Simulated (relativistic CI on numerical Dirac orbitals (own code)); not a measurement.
# Inner-shell lines of Bk LXXVI

These numbers are calculated, not measured: Dirac-Coulomb-Breit CI, separate exchange-only KLI orbitals for each configuration, a model potential for QED, unscaled Slater integrals (own radial code, finite nucleus).

Configurations in the expansion (outside the closed core 2s2 2p6 3s2 3p6): 1s²3d⁴, 1s3d⁴4p. Levels of other configurations are missing.

The table holds the strongest lines. The upper levels have an inner-shell vacancy. Auger decay, open to those above the ionisation limit, is not computed, and radiative decays to configurations outside the model are missing too. Absolute energies can be off by a few tenths of a per cent, so close lines can change order. LS names give the leading component, which can be well under half, for lower levels too. Brackets number the levels in order of energy.

```tsv
E (eV)	Upper	Lower	A (s⁻¹)	gA (s⁻¹)
131683.2	1s3d⁴4p ³I°7 [62]	1s²3d⁴ ¹I6 [11]	2.28e+15	3.42e+16
131697.5	1s3d⁴4p ³I°7 [140]	1s²3d⁴ ³H6 [22]	2.28e+15	3.42e+16
132189.2	1s3d⁴4p ³G°5 [121]	1s²3d⁴ ¹G4 [3]	3.25e+15	3.58e+16
132190.8	1s3d⁴4p ³G°4 [134]	1s²3d⁴ ³F3 [5]	4.44e+15	4.00e+16
132197.4	1s3d⁴4p ⁵D°3 [193]	1s²3d⁴ ⁵D2 [6]	4.74e+15	3.32e+16
132200.4	1s3d⁴4p ³F°4 [268]	1s²3d⁴ ³F4 [17]	4.46e+15	4.01e+16
132202.1	1s3d⁴4p ³G°5 [270]	1s²3d⁴ ³F4 [17]	4.66e+15	5.12e+16
132202.2	1s3d⁴4p ¹F°3 [284]	1s²3d⁴ ¹D2 [18]	4.82e+15	3.38e+16
132202.5	1s3d⁴4p ¹I°6 [224]	1s²3d⁴ ¹I6 [11]	3.43e+15	4.46e+16
132202.8	1s3d⁴4p ³H°5 [247]	1s²3d⁴ ³G4 [14]	4.50e+15	4.95e+16
132203.1	1s3d⁴4p ³H°6 [221]	1s²3d⁴ ³H5 [10]	2.69e+15	3.50e+16
132203.7	1s3d⁴4p ³I°7 [228]	1s²3d⁴ ¹I6 [11]	4.39e+15	6.59e+16
132209.2	1s3d⁴4p ⁵F°4 [306]	1s²3d⁴ ⁵D3 [21]	4.25e+15	3.83e+16
132209.7	1s3d⁴4p ⁵F°5 [302]	1s²3d⁴ ⁵D4 [20]	4.51e+15	4.96e+16
132213.7	1s3d⁴4p ³F°4 [343]	1s²3d⁴ ³D3 [26]	4.22e+15	3.80e+16
132214.5	1s3d⁴4p ³H°6 [324]	1s²3d⁴ ³G5 [23]	2.73e+15	3.55e+16
132214.9	1s3d⁴4p ³I°7 [323]	1s²3d⁴ ³H6 [22]	4.46e+15	6.69e+16
132215.6	1s3d⁴4p ¹H°5 [366]	1s²3d⁴ ¹G4 [28]	4.56e+15	5.02e+16
132221.6	1s3d⁴4p ³G°5 [381]	1s²3d⁴ ³F4 [32]	5.11e+15	5.62e+16
132225.5	1s3d⁴4p ³F°4 [384]	1s²3d⁴ ³F4 [32]	3.93e+15	3.54e+16
```

Run time: the calculation behind this took 0.93 s on one thread (processor not recorded).
